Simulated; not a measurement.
Input (PBE/def2-TZVP):

Input:
```yaml
crystal:
  periodic: [false, false, false]
  atoms:
    - {symbol: In, position_ang: [0.00000000, 0.00000000, 0.00000000]}
    - {symbol: Cl, position_ang: [0.00000000, 0.00000000, 2.22420773]}
    - {symbol: Cl, position_ang: [-0.00000000, -0.00000000, -2.22420773]}
basis:
  gaussian:
    orbitals: def2-TZVP
hamiltonian:
  xc: {name: PBE}
total_charge: 1
relax: {f_tol: 0.003, max_steps: 100}
```

End of the output:

```
integrals: 0.05 GiB planned
900 factors; their error is unknown
mean field: 0.33 GiB planned
mean field evaluation 1: about -30197.4088 eV, gradient 5.2e1 eV
mean field evaluation 2: about -30163.6274 eV, gradient 1.2e2 eV
mean field evaluation 4: about -30203.9974 eV, gradient 7.3e0 eV
mean field evaluation 8: about -30204.1245 eV, gradient 5.6e-2 eV
mean field evaluation 16: about -30204.1245 eV, gradient 2.7e-6 eV
mean field -30204.12447655 eV, -1109.9811014222 hartree, gradient 2.7e-6 eV, S^2 0.000000; 0 other end points of the search recorded, 0 dependent functions left out
the calculation of the forces begins
reference -30204.12451260 eV, -1109.9811027471 hartree; 27, 27 occupied and 97, 97 virtual orbitals, 900 factors
relax step   1: F+E_penalty+E_count = -30204.12447655 eV  Δ(F+E_penalty+E_count) = +0.000e0 eV  max|allowed force component| = 5.555e-3 eV/Å  Δτ_max = 0.0000 Å  (28 SCF iters, accepted)
these checks for a lower state are left out or cut short: starts, cluster_reference, orbital_swaps, neighbouring_geometries, increment
integrals: 0.05 GiB planned
900 factors; their error is unknown
mean field: 0.33 GiB planned
mean field -30204.12447834 eV, -1109.9811014882 hartree, gradient 1.2e-5 eV, S^2 0.000000; 0 other end points of the search recorded, 0 dependent functions left out
the calculation of the forces begins
reference -30204.12451439 eV, -1109.9811028131 hartree; 27, 27 occupied and 97, 97 virtual orbitals, 900 factors
relax step   2: F+E_penalty+E_count = -30204.12447834 eV  Δ(F+E_penalty+E_count) = -1.797e-6 eV  max|allowed force component| = 1.658e-4 eV/Å  Δτ_max = 0.0003 Å  (19 SCF iters, accepted)
integrals: 0.05 GiB planned
900 factors; their error is unknown
mean field: 0.33 GiB planned
mean field evaluation 32: about -30204.1245 eV, gradient 1.5e-2 eV
mean field -30204.12447834 eV, -1109.9811014882 hartree, gradient 1.2e-5 eV, S^2 0.000000; 1 other end points of the search recorded, 0 dependent functions left out
the calculation of the forces begins
reference -30204.12451439 eV, -1109.9811028131 hartree; 27, 27 occupied and 97, 97 virtual orbitals, 900 factors
Total energy: -30204.12451439 eV, -1109.9811028131 hartree
Atom 0 at    -0.000000    -0.000000     0.000000 Å, force    -0.000000    -0.000000     0.000000 eV/Å
Atom 1 at     0.000000     0.000000     2.223874 Å, force     0.000000     0.000000     0.000166 eV/Å
Atom 2 at     0.000000     0.000000    -2.223874 Å, force     0.000000     0.000000    -0.000166 eV/Å
Dipole moment:    -0.000000    -0.000000    -0.000000 e Å
```

It need not be the lowest isomer of its formula.
